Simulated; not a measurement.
Problem. The mean radii <r> (bohr) of the occupied orbitals of an atom or ion are listed with their occupations. Method: scalar-relativistic Kohn-Sham, LDA (Slater exchange, Perdew-Wang correlation), spin-polarised, spherical densities, point nucleus; computed with a radial shooting solver on a logarithmic mesh with Libxc functionals.

| orbital | occ. | <r> |
|---|---|---|
| 1s up | 1 | 0.01554 |
| 1s down | 1 | 0.01554 |
| 2s up | 1 | 0.06539 |
| 2s down | 1 | 0.06539 |
| 2p up | 3 | 0.05969 |
| 2p down | 3 | 0.05969 |
| 3s up | 1 | 0.1688 |
| 3s down | 1 | 0.1688 |
| 3p up | 3 | 0.1712 |
| 3p down | 3 | 0.1712 |
| 3d up | 5 | 0.1552 |
| 3d down | 5 | 0.1552 |
| 4s up | 1 | 0.3702 |
| 4s down | 1 | 0.3702 |
| 4p up | 3 | 0.3957 |
| 4p down | 3 | 0.3956 |
| 4d up | 5 | 0.4145 |
| 4d down | 5 | 0.4144 |
| 4f up | 7 | 0.4288 |
| 4f down | 7 | 0.4286 |
| 5s up | 1 | 0.8063 |
| 5s down | 1 | 0.8058 |
| 5p up | 3 | 0.9146 |
| 5p down | 3 | 0.9143 |
| 5d up | 5 | 1.144 |
| 5d down | 4 | 1.146 |
| 6p up | 3 | 2.431 |
| 6p down | 3 | 2.444 |

Name the element and its charge. Open shells, if any, are filled with parallel spins first.

Solution. Z = 84, polonium, charge +1: Po+ in [Xe] 4f14 5d9 6p6. The 1s radius gives Z: for a bare nucleus <r> = (2 gamma + 1)/(2Z) with gamma = sqrt(1 - (Z/c)^2), 0.01536 bohr for Z = 84, and screening makes it slightly larger (0.01554 here). The occupations add up to 83, and the charge is Z minus that.

The calculation behind this took 0.37 s (wall time) on one thread (processor not recorded).
